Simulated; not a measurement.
Program: an electronic-structure code.

Input file:

```yaml
crystal:
  periodic: [false, false, false]
  atoms:
    - { symbol: Al, position_ang: [0.2138, -1.7473, 0.0907] }
    - { symbol: Cl, position_ang: [-1.8975, -0.4345, 0.8614] }
    - { symbol: Cl, position_ang: [-0.2698, -2.6942, -1.6243] }
    - { symbol: Cl, position_ang: [1.1257, -2.2912, 1.8136] }
    - { symbol: H, position_ang: [0.3744, 1.1653, -0.2749] }
    - { symbol: O, position_ang: [1.1019, 0.1469, -0.5208] }
    - { symbol: H, position_ang: [-1.2062, 1.1424, 0.5348] }
    - { symbol: O, position_ang: [-0.4783, 2.0586, 0.0445] }
    - { symbol: H, position_ang: [1.9635, 0.3431, -0.1609] }
    - { symbol: H, position_ang: [-0.9275, 2.3109, -0.7641] }
magnetization:
  spin_polarized: true
basis:
  gaussian: { orbitals: STO-3G }
hamiltonian:
  xc: b3lyp
  dispersion: d4
md:
  timestep: 0.5
  n_steps: 25
  ensemble: nve
  temperature: 1000.0
  initial_velocities: maxwell_boltzmann
  seed: 445418
  friction: 0.01
```

Command:

```bash
$ dft run input.yaml --threads 1 --pin off --max-ram 2048MiB --backend cpu --events-out ev --progress --plain --runs-dir out
```

Question: What does the program answer?

Answer: The input was rejected before any iteration.

```
Error: invalid value for `md.friction`: only applies to ensemble: nvt_langevin or npt_langevin — drop it or switch ensemble
```

Time and hardware: the B3LYP-D4/STO-3G dynamics run behind this (10 atoms in its input) lasted 0.03 s of wall time on one thread of Intel Xeon Platinum 8259CL (Skylake/Cascade Lake). The host was shared, so the time is rough. The program was a development build.
